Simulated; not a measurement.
Eu I, configuration [Xe] 4f7 6s2.

Method: non-relativistic Kohn-Sham, PBE, spin-polarised, spherical densities, point nucleus; open shells are filled with parallel spins first (spin-orbit coupling, left out, can overturn this in heavy ions); relativity is left out, which matters for an element this heavy; computed with a radial shooting solver on a logarithmic mesh with Libxc functionals.

Energy parts (Ry):
total: -20852.9299
kinetic: 20846.6100
electron-nucleus: -49485.7882
Hartree: 8252.7962
exchange-correlation: -466.5480

Orbitals (lengths in bohr, moments of r in powers of bohr; r(max) is where P^2 peaks):
[
 {"orbital": "1s up", "occ.": "1", "eigenvalue (Ry)": "-3347.511", "r(max)": "0.01597"},
 {"orbital": "1s down", "occ.": "1", "eigenvalue (Ry)": "-3347.511", "r(max)": "0.01597"},
 {"orbital": "2s up", "occ.": "1", "eigenvalue (Ry)": "-530.6920", "r(max)": "0.08752"},
 {"orbital": "2s down", "occ.": "1", "eigenvalue (Ry)": "-530.6868", "r(max)": "0.08752"},
 {"orbital": "2p up", "occ.": "3", "eigenvalue (Ry)": "-504.4264", "r(max)": "0.06816"},
 {"orbital": "2p down", "occ.": "3", "eigenvalue (Ry)": "-504.4236", "r(max)": "0.06816"},
 {"orbital": "3s up", "occ.": "1", "eigenvalue (Ry)": "-116.2493", "r(max)": "0.2443"},
 {"orbital": "3s down", "occ.": "1", "eigenvalue (Ry)": "-116.0355", "r(max)": "0.2441"},
 {"orbital": "3p up", "occ.": "3", "eigenvalue (Ry)": "-104.6061", "r(max)": "0.2315"},
 {"orbital": "3p down", "occ.": "3", "eigenvalue (Ry)": "-104.4111", "r(max)": "0.2313"},
 {"orbital": "3d up", "occ.": "5", "eigenvalue (Ry)": "-82.90916", "r(max)": "0.1851"},
 {"orbital": "3d down", "occ.": "5", "eigenvalue (Ry)": "-82.76853", "r(max)": "0.1849"},
 {"orbital": "4s up", "occ.": "1", "eigenvalue (Ry)": "-22.73072", "r(max)": "0.5588"},
 {"orbital": "4s down", "occ.": "1", "eigenvalue (Ry)": "-22.30380", "r(max)": "0.5586"},
 {"orbital": "4p up", "occ.": "3", "eigenvalue (Ry)": "-18.21905", "r(max)": "0.5649"},
 {"orbital": "4p down", "occ.": "3", "eigenvalue (Ry)": "-17.79264", "r(max)": "0.5647"},
 {"orbital": "4d up", "occ.": "5", "eigenvalue (Ry)": "-10.20310", "r(max)": "0.5742"},
 {"orbital": "4d down", "occ.": "5", "eigenvalue (Ry)": "-9.77850", "r(max)": "0.5740"},
 {"orbital": "4f up", "occ.": "7", "eigenvalue (Ry)": "-0.57136", "r(max)": "0.5803"},
 {"orbital": "4f down", "occ.": "0", "eigenvalue (Ry)": "-0.19970", "r(max)": "0.5839"},
 {"orbital": "5s up", "occ.": "1", "eigenvalue (Ry)": "-2.95475", "r(max)": "1.309"},
 {"orbital": "5s down", "occ.": "1", "eigenvalue (Ry)": "-2.75758", "r(max)": "1.328"},
 {"orbital": "5p up", "occ.": "3", "eigenvalue (Ry)": "-1.75767", "r(max)": "1.434"},
 {"orbital": "5p down", "occ.": "3", "eigenvalue (Ry)": "-1.60506", "r(max)": "1.463"},
 {"orbital": "6s up", "occ.": "1", "eigenvalue (Ry)": "-0.25643", "r(max)": "3.835"},
 {"orbital": "6s down", "occ.": "1", "eigenvalue (Ry)": "-0.24249", "r(max)": "3.966"}
]

The highest occupied level is 6s down at -3.299 eV. For comparison, the ionisation energy in NIST's Atomic Spectra Database is 5.670 eV (measured). In exact Kohn-Sham theory the highest level is minus the ionisation energy, but local and semilocal functionals leave it too shallow, through self-interaction and a potential that decays too fast; potentials with the right tail come closer. The electron density at the nucleus is 1.779e+05 e/bohr^3. The density falls to 0.001 e/bohr^3 at r = 5.38 bohr. Virial ratio -V/T = 2.00030. Summed over all electrons, <r^2> = 88.14 bohr^2, which gives a Langevin (diamagnetic) susceptibility term of -69.8 x 10^-6 cm^3/mol. The spin density at the nucleus is 0.762 e/bohr^3 (1s 0.004, 2s -0.323, 3s -4.530, 4s 0.830, 5s 4.317, 6s 0.464). Spin moment in Bohr magnetons: 7.

The calculation behind this needed 0.12 s on one thread (processor not recorded).
